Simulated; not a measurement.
The numbers below are computed, except where a source is named.
Species: Cm V. Configuration: [Rn] 5f6 (the NIST ground configuration).

Code: a radial shooting solver on a logarithmic mesh with Libxc functionals. Model: Dirac Kohn-Sham, PBE, spin-unpolarised, spherical densities, point nucleus; open shells fill j = l - 1/2 first.

Energy parts (eV):
| part | energy |
|---|---|
| total | -853451.19 |
| kinetic | 1074915.43 |
| electron-nucleus | -2226456.85 |
| Hartree | 312166.20 |
| exchange-correlation | -14075.96 |

Orbitals (lengths in bohr, moments of r in powers of bohr; r(max) is where P^2 peaks):
orbital  occ.  eigenvalue (eV)    r(max)
1s1/2       2        -128682.7  0.007484
2s1/2       2        -24462.25   0.04538
2p1/2       2        -23610.87   0.03200
2p3/2       4        -18866.31   0.04148
3s1/2       2        -6291.326    0.1284
3p1/2       2        -5906.307    0.1186
3p3/2       4        -4800.704    0.1373
3d3/2       4        -4205.499    0.1053
3d5/2       6        -3987.066    0.1102
4s1/2       2        -1675.143    0.2853
4p1/2       2        -1499.881    0.2809
4p3/2       4        -1205.416    0.3167
4d3/2       4        -930.9187    0.3038
4d5/2       6        -877.6397    0.3139
4f5/2       6        -516.2677    0.2643
4f7/2       8        -501.8819    0.2686
5s1/2       2        -412.6389    0.5860
5p1/2       2        -342.5015    0.6005
5p3/2       4        -269.1178    0.6730
5d3/2       4        -166.9925    0.7186
5d5/2       6        -156.0052    0.7417
5f5/2       6         -46.2863    0.9017
5f7/2       0         -44.7682    0.9186
6s1/2       2         -94.1926     1.227
6p1/2       2         -72.8368     1.326
6p3/2       4         -59.8050     1.510

The highest occupied level is 5f5/2 at -46.286 eV. The density falls to 0.001 e/bohr^3 at r = 3.30 bohr. For comparison, the ionisation energy in NIST's Atomic Spectra Database is 51 eV (theoretical). In exact Kohn-Sham theory the highest level is minus the ionisation energy, but local and semilocal functionals leave it too shallow, through self-interaction and a potential that decays too fast; potentials with the right tail come closer.

Beside tabulated values, note that spin-unpolarised runs miss the spin-polarisation part of the exchange energy of open shells.

Run time: the run behind this took 0.29 s (wall time) on one thread (processor not recorded).
